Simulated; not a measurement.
Breaking the Si1–H2 bond in FHSi (SMILES F[SiH]) (multiplicity 1 held, fragments rigid). Energies count from the point at 1.538 Å.
Geometry at that point (charge 0, multiplicity 1):
```xyz
3

Si    -0.2073    -0.3454     0.4496
H     -1.0031    -1.1949    -0.5558
F      0.4339     0.6700    -0.6376
```

R- and RO- levels are restricted; in cc, def2 and unpolarised 6-31G sets they are followed outwards from rest. Active spaces are followed from a long bond inwards. Curves can end on different states.

Frozen-core correlation.

The values were computed with an electronic-structure code (Gaussian orbitals). Each number belongs to the level named beside it.

R-PBE/cc-pV(T+d)Z gives 95.12 kcal/mol for the energy at R = 4.922 Å.

Problem. Predict the shift from PBE, with its sign, for: R-r2SCAN/cc-pV(T+d)Z, R-wB97X-V/cc-pV(T+d)Z, R-MP2/cc-pV(T+d)Z, R-CCSD(T)/cc-pV(T+d)Z, SC-NEVPT2 on CASSCF(2,2)/cc-pV(T+d)Z, FIC-MRCISD+Q on CASSCF(2,2)/cc-pV(T+d)Z.

Solution. R-r2SCAN/cc-pV(T+d)Z 7.86; R-wB97X-V/cc-pV(T+d)Z 38.67; R-MP2/cc-pV(T+d)Z 13.89; R-CCSD(T)/cc-pV(T+d)Z -36.42; SC-NEVPT2 on CASSCF(2,2)/cc-pV(T+d)Z -23.59; FIC-MRCISD+Q on CASSCF(2,2)/cc-pV(T+d)Z -18.52 kcal/mol. 3 of 6 lie above PBE; the widest gap is to R-wB97X-V/cc-pV(T+d)Z. Restricted coupled cluster breaks down on a bond stretched this far, where its curve can turn over: the R-CCSD(T) value, well below both multireference levels, is a failure of the method and not the bond's true energy.

Doubts at one or more of the structures used: a restricted determinant that unrestricted orbitals would lower (R-PBE/cc-pV(T+d)Z, R-r2SCAN/cc-pV(T+d)Z, R-wB97X-V/cc-pV(T+d)Z, R-MP2/cc-pV(T+d)Z, R-CCSD(T)/cc-pV(T+d)Z); other coupled-cluster roots lie near (R-CCSD(T)/cc-pV(T+d)Z); T1 above 0.05 (R-CCSD(T)/cc-pV(T+d)Z).

The program is a code for electronic structure.
